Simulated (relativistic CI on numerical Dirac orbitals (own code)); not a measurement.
# One change at a time: Mc CVIII

Base calculation: Dirac-Coulomb-Breit CI, orbitals from a KLI potential per configuration, model QED (radiative potential, 1s self-energy scaled to tabulated hydrogen-like ionisation energies up to Z = 110 and extrapolated), unscaled Slater integrals.

CI space (outside the closed core 1s2): 2s2 2p4, 2s 2p5, 2p6, 2s2 2p3 3s, 2s2 2p3 3p, 2s2 2p3 3d, 2p5 3s, 2s 2p4 3s, 2p5 3p, 2s2 2p3 4s, 2p5 3d, 2s2 2p3 4p, 2s2 2p2 3s2, 2s 2p4 3p, 2s2 2p3 4d, 2s2 2p3 4f. Levels of other configurations are missing.

Variants: (1) one mean potential for all configurations. Shifts of the energy above 2s2 2p4 3P_2, in eV, for the lowest level and the first level of each name with at least 55 % of one term (blank where a level changes its place among those of its configuration and J or its character, or is not in the variant):

```
           Level     Base   Δ(1)
    2s2 2p4 3P_2      0.0    0.0
    2s2 2p4 1S_0    124.3    0.0
    2s2 2p4 3P_1  12954.2   +0.2
    2s2 2p4 1D_2  12961.6   +0.2
    2s 2p5 3P°_2  13674.8   +0.3
    2s 2p5 1P°_1  13848.7   +0.3
 2s2 2p3 3p 3P_0  23585.1   -8.0
2s2 2p3 3d 3P°_0  23715.1  -10.7
    2s2 2p4 3P_0  26079.1   +0.3
    2s 2p5 3P°_0  26703.1   +0.4
    2s 2p5 3P°_1  26741.1   +0.4
        2p6 1S_0  27617.0   +0.9
 2s2 2p3 4p 3P_0  31881.8  -10.1
2s2 2p3 4d 3P°_0  31934.4  -10.8
```

At this charge energies of transitions that change n are usually good to better than 1 %, and those within a shell (Δn = 0) to a few per cent.

Ionisation energy from the two ground configurations alone: base 42406.4 eV.

LS names give the leading component of a level, which can be under half, so a name can repeat, a term be missing and a line seem to break the LS rules.

Run times: of two timed runs behind this, the shorter needed 1.2 s of wall time and the longer 1.4 s, on one thread (processor not recorded).
